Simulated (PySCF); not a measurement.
Bonds: Ge1-S2 2.237 Å, Ge1-S4 2.237 Å, Ge1-C6 1.945 Å, Ge1-C10 1.944 Å. S2 carries H3; S4 carries H5; C6 carries H7, H8, H9; C10 carries H11, H12, H13.

Geometry: PBE0-D3(BJ)/def2-SVP; GIAO shifts from PySCF 2.14, gas phase, non-relativistic, averaged over equivalent atoms.

At B3LYP/pcSseg-1 (pcSseg-2 on Ge) (185 basis functions, 52 s wall time on 1 thread of an Intel Xeon, shared host):
```tsv
atoms	δ (ppm)
S2/S4	-141.9
H7/H8/H9/H11/H12/H13	0.73
H3/H5	0.46
C6/C10	8.9
```

δ = σ(ref) − σ, references computed at the same level: CS2 for ³³S (σref 485.41); ¹H (σref 31.38) and ¹³C (σref 179.24) against TMS.

What do these become at PBE/pcSseg-1 (pcSseg-2 on Ge)?

Answers


```json
{"atoms": "S2/S4", "δ at PBE/pcSseg-1 (pcSseg-2 on Ge)": "-130.9", "change": "+11.0"}
{"atoms": "H7/H8/H9/H11/H12/H13", "δ at PBE/pcSseg-1 (pcSseg-2 on Ge)": "0.77", "change": "+0.04"}
{"atoms": "H3/H5", "δ at PBE/pcSseg-1 (pcSseg-2 on Ge)": "0.61", "change": "+0.15"}
{"atoms": "C6/C10", "δ at PBE/pcSseg-1 (pcSseg-2 on Ge)": "9.7", "change": "+0.8"}
```

Shifts are taken against calculated references (same method and geometry level): CS2 for ³³S (σref 490.84); ¹H (σref 31.20), ¹³C (σref 180.03) vs TMS.

The largest change is at S2/S4 (sulfur bonded to Ge, H). Cost: 185 basis functions, 74 s wall time on 1 thread of an Intel Xeon, shared host.

Relativistic effects, spin–orbit coupling among them, are left out; they matter for Ge and for the light atoms bonded to it.
